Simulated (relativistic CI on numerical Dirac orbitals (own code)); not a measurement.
# Level scheme of Og²⁺

Calculated at this level of theory: Dirac-Coulomb-Breit CI, separate exchange-only KLI orbitals for each configuration, model QED (radiative potential, 1s self-energy scaled to tabulated hydrogen-like ionisation energies up to Z = 110 and extrapolated), valence Slater integrals scaled by 0.85, P86 correlation energy added to each configuration (own radial code, finite nucleus).

Configuration list (outside the closed core [Rn] 5f14 6d10): 7s2 7p4, 7s2 7p3 7d, 7s2 7p3 8s, 7s 7p5, 7s2 7p3 7f, 7s2 7p3 8p, 7s2 7p3 6f, 7s2 7p3 9s, 7s2 7p3 8d, 7s2 7p3 9p, 7p6, 7s2 7p3 5g, 7s 7p4 7d, 7s2 7p2 7d2, 7s2 7p 7d3, 7s2 7p 7d2 8s, 7s2 7p 7d2 7f, 7s2 7p 7d2 8p, 7s2 7p 6f 7d2. Double excitations out of closed p, d and f shells are left out; levels of such configurations are missing from the list, as are those of other unlisted configurations, and high levels can miss mixing partners. These lack a partner that the ground configuration has and come out too high: 7s2 7p3 9s, 7s2 7p3 8d, 7s2 7p3 9p, 7s2 7p3 5g, 7s 7p4 7d.

The lowest level is 7s2 7p4 3P_2, with 69 % of that term; Hund's rules for 7s2 7p4 give 3P with J = 2, in agreement.

```csv
No.,Configuration,Term,J,E (eV),%,Landé g,Lifetime (s)
1,7s2 7p4,3P,2,0.0000,69,1.350,
2,7s2 7p4,1S,0,1.3119,61,,1.66e+00
3,7p3(2P°) 8s,3P°,2,8.8185,46,1.535,1.02e-09
4,7p3(2P°) 8s,1P°,1,9.2009,28,1.177,5.22e-10
5,7p3(2P°) 7d,3D°,2,11.1101,34,0.994,9.21e-08
6,7s2 7p4,3P,1,11.3106,96,1.513,4.24e-07
7,7p3(2P°) 7d,3F°,3,11.4114,28,1.189,2.63e-09
8,7p3(2P°) 7d,3F°,4,11.5197,49,1.266,
9,7p3(2P°) 7d,3P°,0,11.5798,60,,
10,7p3(2P°) 7d,3P°,1,11.5804,32,1.204,1.47e-09
11,7s2 7p4,1D,2,11.7972,61,1.151,8.57e-08
12,7p3(2P°) 7d,3P°,2,11.9554,33,1.312,3.23e-10
13,7p3(2P°) 8p,3P,1,12.1488,31,1.474,4.28e-09
14,7p3(2P°) 8p,3D,2,12.2584,23,1.211,4.90e-09
15,7p3(4S°) 7d,3D°,3,12.8042,39,1.137,1.45e-10
16,7p3(4S°) 7d,3D°,1,13.1843,38,0.992,1.80e-10
17,7p3(2P°) 8p,3D,3,14.1237,48,1.352,1.15e-09
18,7p3(4S°) 8p,3P,1,14.1606,36,1.420,1.13e-09
19,7p3(2P°) 8p,3P,2,14.3542,45,1.329,1.35e-09
20,7p3(2D°) 6f,3G,3,14.8015,33,0.968,4.16e-09
21,7p3(4S°) 8p,3P,0,14.8122,69,,2.11e-09
22,7p3(2P°) 6f,3F,4,14.9880,30,1.170,4.43e-09
23,7p3(2P°) 6f,3G,5,15.1433,48,1.214,3.71e-09
24,7p3(2P°) 6f,3D,3,15.2757,33,1.185,4.51e-09
25,7p3(2P°) 6f,3F,2,15.3124,32,0.944,3.53e-09
26,7p3(2P°) 6f,3D,1,15.4578,53,0.463,3.07e-09
27,7p3(4S°) 6f,3F,4,15.7076,33,1.061,6.15e-09
28,7p3(4S°) 6f,3F,2,15.9827,31,0.999,3.67e-09
29,7p3(2P°) 9s,3P°,2,16.6047,46,1.529,1.32e-09
30,7p3(2P°) 9s,1P°,1,16.7452,29,1.180,6.50e-10
```

Energies count from the lowest computed level; ° marks odd parity; lifetimes are radiative, by E1, M1, E2, M2, E3 decay to levels of this space only; some are left blank where a channel outside the calculation adds to the decay or the decay crosses a small, uncertain gap. Percentages are summed over parent terms; the parents shown are those of the largest component, closed shells are left out there.

The mean weight of the leading LS term, summed over parents, in these 30 levels is 43 %, and that of the leading jj configuration (from the same eigenvectors) 90 %, so jj coupling describes them better and the LS labels are nominal.

Correlation outside the listed configurations is missing or only estimated: errors of thousands of cm⁻¹ between configurations and terms are usual at this charge. Rates and lifetimes follow the computed energies and can be off by large factors. The fine structure of a lone outer electron comes out too small, for d and f at times inverted, and misplaced configurations move strength between like terms.

LS names give the leading component of a level, which can be under half, so a name can repeat, a term be missing and a line seem to break the LS rules.

Run time: the run behind this needed 6.6 s of wall time on one thread of Intel Xeon Platinum 8259CL (Skylake/Cascade Lake). The host was shared with other jobs.
